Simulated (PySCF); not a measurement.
One computed conformer, no relativistic terms, gas phase, equivalent nuclei averaged. NMR shieldings at PBE0/pcSseg-1/GIAO; GFN2-xTB structure; PySCF 2.14.0 with density-fitted response routines.

Chemical shifts δ = σref − σ; TMS for ¹H (σ = 31.72 ppm), ¹³C (σ = 186.93 ppm), all at this level. Shifts are as computed. Against solution values, carbons near 30 ppm lie about +3 ppm off and those near 130 ppm about +5 ppm. Of 1211 compounds with measured shifts, 218 miss one by over three times the rms of a fit or turn the order of signals round; such compounds aren't used in these exercises. OH and NH positions are gas-phase values without hydrogen bonding to other molecules.

Problem. Order these molecules by the shift of their most deshielded carbon, lowest δ first.
A. Nc1coc2cnccc12
B. N#C/C=C1C=C/1F
C. CCNN=C1CCCCC1

Solution. C (141.9 ppm, C=N carbon), A (157.1 ppm, ring-fusion aromatic carbon), B (168.4 ppm, fully substituted alkene carbon).

Problem. Order these molecules by the shift of their most deshielded carbon-bound hydrogen, lowest δ first.
A. Nc1coc2cnccc12
B. N#Cc1nocc1C1CC1
C. N#C/C=C1C=C/1F
D. CCNN=C1CCCCC1

Solution. D (3.43 ppm, hydrogen on an sp3 CH2 bonded to N), C (6.44 ppm, hydrogen on an alkene CH), B (8.09 ppm, hydrogen on an aromatic CH next to the ring oxygen), A (9.06 ppm, hydrogen on an aromatic CH next to a ring nitrogen).

Problem. How many ¹³C and ¹H signals does each give (equivalence by symmetry and fast rotation, but not about amide C–N or C=N bonds)? `CCNN=C1CCCCC1`, `N#Cc1nocc1C1CC1`, `N#C/C=C1C=C/1F`, `Nc1coc2cnccc12`

Solution. CCNN=C1CCCCC1: 8 C, 8 H; N#Cc1nocc1C1CC1: 6 C, 4 H; N#C/C=C1C=C/1F: 5 C, 2 H; Nc1coc2cnccc12: 7 C, 5 H.

Timing: 4 timed runs behind this (PBE0/pcSseg-1 NMR shielding; inputs of 9 to 26 atoms) needed 24 s to 3.2 min of wall time each, on one thread of various AMD EPYC, Arm Neoverse and Intel Xeon processors (where recorded). Some hosts were shared with other jobs, which can slow a run.
